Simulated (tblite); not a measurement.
Species: C7H11PS.
Numbering: `[S:1]=[P@:2]1([CH:3]2[CH2:4][CH2:5]2)[CH:6]=[CH:7][CH2:8][CH2:9]1` (hydrogens: H10 on C3; H11, H12 on C4; H13, H14 on C5; H15 on C6; H16 on C7; H17, H18 on C8; H19, H20 on C9)

Computed with GFN2-xTB (tblite), gas phase: L-BFGS steps from a force-field or distance-geometry start until the largest atomic force falls under 0.01 eV/Å.

Step 85: E = -716.9320 eV
```
atom  x, y, z in Å  |  force x, y, z in eV/Å
S1     -0.7637    0.4925    2.4689    0.021  -0.005   0.006
P2     -0.0339    0.0797    0.7216    0.009   0.035  -0.003
C3     -1.2839   -0.2374   -0.5737    0.014  -0.031  -0.001
C4     -2.5273   -0.9735   -0.1619    0.029  -0.002   0.008
C5     -2.5905    0.4903   -0.4298    0.009  -0.023  -0.017
C6      1.1738   -1.2650    0.6357   -0.004   0.002  -0.004
C7      2.3525   -0.8464    0.1934   -0.009  -0.004   0.007
C8      2.4854    0.5791   -0.2460   -0.008   0.002  -0.004
C9      1.1513    1.3061   -0.0209    0.017   0.027  -0.002
H10    -0.8737   -0.4137   -1.5619   -0.024   0.024   0.002
H11    -2.9730   -1.6552   -0.8718    0.025   0.001   0.032
H12    -2.5888   -1.2972    0.8690   -0.038   0.025  -0.023
H13    -2.6999    1.1457    0.4245    0.011  -0.010  -0.025
H14    -3.0770    0.8406   -1.3274   -0.019   0.004   0.004
H15     0.9587   -2.2519    1.0116    0.000  -0.001  -0.015
H16     3.2224   -1.4835    0.1207    0.002   0.010   0.002
H17     3.2948    1.0543    0.3163   -0.035  -0.016  -0.012
H18     2.7753    0.6051   -1.3005   -0.013  -0.002   0.010
H19     0.7367    1.7037   -0.9507    0.012  -0.019   0.044
H20     1.2559    2.1377    0.6797    0.000  -0.017  -0.007
```

Step 86: E = -716.9324 eV
```
atom  x, y, z in Å  |  force x, y, z in eV/Å
S1     -0.7678    0.4796    2.4733    0.021   0.001   0.004
P2     -0.0343    0.0743    0.7258    0.018   0.017   0.004
C3     -1.2816   -0.2441   -0.5712    0.015  -0.028   0.003
C4     -2.5314   -0.9703   -0.1631    0.017   0.012   0.008
C5     -2.5838    0.4932   -0.4361    0.016  -0.025  -0.018
C6      1.1787   -1.2662    0.6406    0.014   0.010  -0.002
C7      2.3552   -0.8436    0.1953   -0.022  -0.012  -0.006
C8      2.4796    0.5798   -0.2535   -0.009  -0.005  -0.003
C9      1.1473    1.3058   -0.0145    0.022   0.023   0.002
H10    -0.8683   -0.4268   -1.5565   -0.019   0.023  -0.013
H11    -2.9780   -1.6510   -0.8736    0.024   0.000   0.031
H12    -2.6025   -1.2896    0.8684   -0.030   0.021  -0.017
H13    -2.6918    1.1533    0.4151    0.007  -0.018  -0.026
H14    -3.0630    0.8442   -1.3373   -0.023   0.004   0.000
H15     0.9702   -2.2527    1.0223   -0.003   0.008  -0.020
H16     3.2282   -1.4767    0.1210   -0.007   0.012   0.009
H17     3.2957    1.0596    0.2946   -0.031  -0.011  -0.005
H18     2.7561    0.5997   -1.3116   -0.020  -0.002   0.006
H19     0.7276    1.7138   -0.9378    0.016  -0.019   0.056
H20     1.2585    2.1284    0.6956   -0.007  -0.009  -0.014
```

Step 87: E = -716.9329 eV
```
atom  x, y, z in Å  |  force x, y, z in eV/Å
S1     -0.7713    0.4674    2.4779    0.021   0.009   0.002
P2     -0.0343    0.0705    0.7300    0.021  -0.015   0.012
C3     -1.2788   -0.2506   -0.5686    0.021  -0.015   0.001
C4     -2.5340   -0.9675   -0.1642   -0.014   0.015   0.015
C5     -2.5773    0.4951   -0.4427    0.015  -0.003  -0.023
C6      1.1829   -1.2671    0.6450    0.029   0.017   0.003
C7      2.3573   -0.8410    0.1971   -0.029  -0.016  -0.023
C8      2.4739    0.5803   -0.2606   -0.001  -0.003  -0.004
C9      1.1442    1.3062   -0.0079    0.024   0.006   0.010
H10    -0.8640   -0.4387   -1.5516   -0.007   0.016  -0.027
H11    -2.9812   -1.6475   -0.8744    0.020  -0.009   0.021
H12    -2.6170   -1.2813    0.8676   -0.013   0.014  -0.003
H13    -2.6841    1.1599    0.4050    0.003  -0.025  -0.021
H14    -3.0508    0.8468   -1.3468   -0.018  -0.001  -0.001
H15     0.9807   -2.2529    1.0317   -0.009   0.015  -0.022
H16     3.2333   -1.4700    0.1208   -0.015   0.009   0.017
H17     3.2964    1.0640    0.2738   -0.026  -0.006   0.000
H18     2.7375    0.5944   -1.3223   -0.027  -0.003   0.008
H19     0.7192    1.7233   -0.9243    0.017  -0.009   0.055
H20     1.2622    2.1196    0.7114   -0.011   0.005  -0.018
```

Question: Estimate the geometry and energy of step 88. (The exact step hangs on the optimiser's Hessian estimate; all steps are aligned on step 87, rigid shifts and turns removed.)

Answer: E = -716.9334 eV, largest force 0.056 eV/Å
```
atom  x, y, z in Å  |  force x, y, z in eV/Å
S1     -0.7743    0.4577    2.4822    0.020   0.014   0.000
P2     -0.0339    0.0673    0.7344    0.015  -0.036   0.011
C3     -1.2756   -0.2572   -0.5662    0.002   0.003  -0.001
C4     -2.5366   -0.9651   -0.1649   -0.026   0.028   0.006
C5     -2.5710    0.4965   -0.4496    0.022   0.003  -0.020
C6      1.1867   -1.2675    0.6496    0.038   0.018   0.005
C7      2.3587   -0.8390    0.1977   -0.028  -0.008  -0.035
C8      2.4688    0.5804   -0.2674    0.008   0.010  -0.004
C9      1.1421    1.3068   -0.0007    0.023  -0.006   0.013
H10    -0.8601   -0.4500   -1.5478    0.005   0.008  -0.029
H11    -2.9839   -1.6446   -0.8749    0.015  -0.019   0.009
H12    -2.6308   -1.2739    0.8668    0.002   0.009   0.015
H13    -2.6768    1.1652    0.3949   -0.001  -0.024  -0.013
H14    -3.0402    0.8487   -1.3558   -0.009  -0.009  -0.004
H15     0.9898   -2.2528    1.0403   -0.015   0.017  -0.021
H16     3.2372   -1.4640    0.1200   -0.015  -0.001   0.020
H17     3.2976    1.0675    0.2544   -0.031  -0.010  -0.006
H18     2.7196    0.5896   -1.3328   -0.035  -0.003   0.022
H19     0.7118    1.7333   -0.9101    0.018  -0.003   0.053
H20     1.2659    2.1119    0.7269   -0.010   0.010  -0.023
```

The energy changes by -0.0005 eV. The first-order estimate −F·Δx gives -0.0006 eV and the mean of the old and new forces, exact on a quadratic surface, -0.0005 eV. The step makes an angle of 85° with the force vector and moves no atom by more than 0.021 Å.

What follows is the cost of the whole relaxation. The run took 1.1 s of wall time on one thread of an Arm Neoverse V1, on a shared host.
